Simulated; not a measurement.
A set of 12 reactions (substitution), with CCSD(T)/CBS values in kJ/mol:

| reaction | ΔE |
| --- | --- |
| `CC[O][Sn]([CH3])([Cl])[Cl]` + `C[SiH](O)F` → `CCO[SiH](C)F` + `[CH3][Sn]([OH])([Cl])[Cl]` | 2.8 |
| `CC(O)S` + CH₃OH → `COC(C)S` + H₂O | -32.8 |
| `C[SiH](N)N` + `[NH2][Mg][SH]` → `C[S][Mg][NH2]` + `N[SiH2]N` | 80.2 |
| `C[S][Mg][F]` + `CC[SeH]` → `CC[Se]C` + `[F][Mg][SH]` | -31.8 |
| `O=[CH][Al]1[NH][CH]1[SiH3]` + CH₃OH → `COC=O` + `[SiH3][CH]1[NH][AlH]1` | -77.1 |
| `CCC(=O)CC(=O)CC` + `S=CS` → `CSC=S` + `CCC(=O)CC(C)=O` | 5.6 |
| `C=CCCC=C` + `C=CN[SiH3]` → `C=CCN([SiH3])C=C` + `C=CC` | 21.9 |
| `C[SiH]1[SiH2]O[SiH2]1` + `CCCCS` → `CCCCSC` + `O1[SiH2][SiH2][SiH2]1` | 41.9 |
| `N=CC[SiH3]` + CH₃NH₂ → `CNC=N` + `C[SiH3]` | -34.6 |
| `FC([SiH3])[TeH]` + NH₃ → `NC(F)[SiH3]` + H₂Te | 8.7 |
| `F[SiH2]OCI` + HI → `ICI` + `O[SiH2]F` | -37.7 |
| `C[CH](S)[Zn][F]` + `CC(=N)N` → `CNC(C)=N` + `[F][Zn][CH2]S` | 12.6 |

Gas-phase electronic energies from the program, PBE0-D4/def2-TZVP geometries. CCSD(T)/CBS is the MP2 limit (def2-TZVPP, def2-QZVPP) plus CCSD(T) − MP2 in def2-TZVPP, frozen cores. This one scheme is used for every species. DFT in def2-TZVPP. B3LYP here is the variant with VWN-RPA as its local correlation; programs differ in this. Elements past krypton have def2 core potentials. For I, Mg, Se, Sn, Te outer-core shells are correlated without core-valence functions, which leaves a few kJ/mol of doubt a bond. Scalar relativity is left out up to krypton. Each species was taken in one conformer, which may not be the lowest.

**Question.** Give the mean, mean absolute and largest difference (level minus CCSD(T)/CBS, kJ/mol) for: PBE-D4, r2SCAN-D4, ωB97M-V, B2PLYP, PBE, PBE0, B3LYP, HF/def2-TZVPP, MP2/def2-TZVPP, SCS-MP2/def2-TZVPP, CCSD/def2-TZVPP, SCS-MP2/def2-QZVPP, MP2/CBS(def2), CCSD/CBS(def2). (Best estimate.)

**Answer.** The program gave:
| level | mean | mean absolute | largest |
| --- | --- | --- | --- |
| PBE-D4 | -1.8 | 4.9 | 12.9 |
| r2SCAN-D4 | -2.0 | 5.7 | 15.4 |
| ωB97M-V | -1.1 | 4.5 | -14.0 |
| B2PLYP | -1.7 | 4.6 | -11.9 |
| PBE | -1.7 | 5.9 | -13.5 |
| PBE0 | -1.8 | 6.2 | -15.1 |
| B3LYP | -1.6 | 7.3 | -17.1 |
| HF/def2-TZVPP | -1.9 | 10.4 | -29.4 |
| MP2/def2-TZVPP | -1.6 | 2.5 | -7.2 |
| SCS-MP2/def2-TZVPP | -1.3 | 1.8 | -5.6 |
| CCSD/def2-TZVPP | 0.1 | 3.8 | -12.6 |
| SCS-MP2/def2-QZVPP | -1.2 | 1.6 | -4.7 |
| MP2/CBS(def2) | -1.4 | 3.3 | -12.0 |
| CCSD/CBS(def2) | 0.3 | 1.5 | -3.9 |

The largest T1 diagnostic in the set is 0.018, for `S=CS` (customary mark 0.02).

CCSD(T)/CBS is a level of theory with its own doubt, and the functionals carry their triple-zeta basis error, so these figures describe this set and don't rank the functionals.

Wall times of runs on species here (2 to 21 atoms): PBE-D4/def2-TZVPP single point (47 runs), 0.25 to 9 s each on 2 to 4 threads, plus one NVIDIA H100 GPU for 7 of the runs; B97M-V/def2-TZVPP single point (40 runs), 0.55 to 15 s each on 2 to 4 threads, plus one NVIDIA H100 GPU for 5 of the runs; MP2/def2-QZVPP single point (36 runs), 4.3 to 45 s each on 2 to 4 threads, plus one NVIDIA H100 GPU for 7 of the runs; PBE0-D4/def2-TZVP vibrational analysis (37 runs), 0.8 s to 4.7 min each on 2 to 4 threads, plus one NVIDIA H100 GPU for 3 of the runs. They ran on various AMD EPYC, Arm Neoverse and Intel Xeon processors (where recorded). Some hosts and some GPUs were shared, and the program was a development build.
